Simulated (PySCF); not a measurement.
**Excitation energy of Po by level of theory**

Po [Xe] 4f14 5d10 6s2 6p4 (3P) → Po [Xe] 4f14 5d10 6s1 6p4 7s1 (5P), as a difference of total energies. Computed with PySCF 2.14 in aug-cc-pwCVTZ-PP with ECP60MDF, with scalar relativity through the core potential. Correlated levels: valence: 5s2 5p6 5d10 frozen; valence and next inner shell: nothing frozen outside the core potential. The calculations carry no spin-orbit coupling.

```
                                method  excitation energy (eV)
                                   UHF                  15.494
                                   LDA                  16.828
                                   PBE                  16.490
                                  PBE0                  16.495
                                r2SCAN                  16.545
                                  TPSS                  16.569
                                  PW91                  16.546
                             BHandHLYP                  16.638
                                 M06-L                  16.842
                         MP2 (valence)                  15.489
                     SCS-MP2 (valence)                  15.610
    MP2 (valence and next inner shell)                  16.170
SCS-MP2 (valence and next inner shell)                  16.131
```

How much does correlation contribute at MP2 (valence and next inner shell)?

16.170 − (15.494) = 0.676 eV, measured against UHF.

Spin-orbit coupling is strong in these open shells (close to jj coupling). The scalar numbers leave it out and a first-order estimate fails, so it can dominate the gap to the real levels.

The upper state lies above the first ionisation limit, where it may autoionise and the basis confines it. A Rydberg-like electron needs more diffuse functions than a valence basis has.

The promoted electron is Rydberg-like, and one or two diffuse shells describe it only roughly, which tends to raise the upper state.
